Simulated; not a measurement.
Calculated with an electronic-structure code (gas phase, PBE0-D4/def2-TZVP geometries, no zero-point term in ΔE). CCSD(T)/CBS adds triple-zeta CCSD(T) − MP2 to the extrapolated MP2 energy (def2 sets, frozen cores). This one scheme is used for every species. Elements past krypton have def2 core potentials. For Sn outer-core shells are correlated without core-valence functions, which leaves a few kJ/mol of doubt a bond. One conformer a species, not always the lowest.

`[SiH3][NH][SnH2][SiH3]` + `[CH3][AlH2]` → `[CH3][AlH][SnH2][SiH3]` + `N[SiH3]`  (formal exchange of groups at the Sn–N bond)

`[SiH3][NH][SnH2][SiH3]`:

Z-matrix (Å, degrees):
```
Si
N 1 1.710
H 1 1.493 2 114.2
H 1 1.491 2 112.5 3 121.8
H 1 1.490 2 106.8 3 -119.0
Sn 2 2.033 1 127.6 3 107.1
H 2 1.010 1 117.6 3 -65.2
Si 6 2.561 2 107.7 1 17.1
H 6 1.713 2 106.1 1 139.0
H 6 1.715 2 108.4 1 -105.3
H 8 1.485 6 110.7 2 -68.6
H 8 1.488 6 108.1 2 172.2
H 8 1.485 6 110.2 2 53.1
```

`[CH3][AlH2]`:

Cartesian coordinates in Å:
```
C -0.195 -0.072 0.871
Al 0.258 0.068 -1.021
H 0.553 0.394 1.517
H -1.143 0.448 1.060
H -0.337 -1.107 1.192
H 1.133 1.282 -1.558
H -0.268 -1.014 -2.061
```

`[CH3][AlH][SnH2][SiH3]`:

Z-matrix (Å, degrees):
```
C
Al 1 1.951
H 1 1.096 2 110.3
H 1 1.092 2 113.7 3 121.6
H 1 1.096 2 110.2 3 -117.0
Sn 2 2.663 1 120.9 3 -122.5
H 2 1.592 1 119.5 3 57.6
Si 6 2.567 2 113.0 1 -0.5
H 6 1.716 2 111.8 1 120.7
H 6 1.716 2 111.9 1 -121.7
H 8 1.488 6 112.4 2 -179.9
H 8 1.489 6 109.9 2 59.4
H 8 1.489 6 110.1 2 -59.2
```

`N[SiH3]`:

Z-matrix (Å, degrees):
```
Si
N 1 1.720
H 1 1.486 2 107.9
H 1 1.494 2 116.0 3 -120.3
H 1 1.486 2 107.9 3 119.4
H 2 1.007 1 119.6 3 -168.6
H 2 1.007 1 119.6 3 49.2
```

| species | HF/CBS(def2) energy (Eh) |
| --- | --- |
| `[SiH3][NH][SnH2][SiH3]` | -850.99054 |
| `[CH3][AlH2]` | -282.71559 |
| `[CH3][AlH][SnH2][SiH3]` | -787.35660 |
| `N[SiH3]` | -346.36472 |

(1) Work out ΔE.

Largest T1 diagnostic among the species: 0.013.

## Answers

(1) ΔE = (-787.35660) + (-346.36472) − (-850.99054) − (-282.71559) = -0.01519 Eh = -9.5 kcal/mol. CCSD(T)/CBS gives -10.8 kcal/mol.

The D4 term adds +1.9 kcal/mol with B3LYP and +1.0 kcal/mol with PBE0; it sums over pairs of atoms, weighted by their polarisabilities, and B3LYP, whose exchange is more repulsive, gets the larger term.

B3LYP here is the variant with VWN-RPA as its local correlation; programs differ in this.

Wall-clock times of runs on species here (7 to 13 atoms): PBE0-D4/def2-TZVP vibrational analysis (2 runs), 15 to 36 s each; PBE0-D4/def2-TZVP relaxation (4 runs), 4 s to 4.9 min each. They ran on 2 to 4 threads of Arm Neoverse V1 or Arm Neoverse V2 (where recorded). Some hosts were shared with other jobs. The program was a development build.
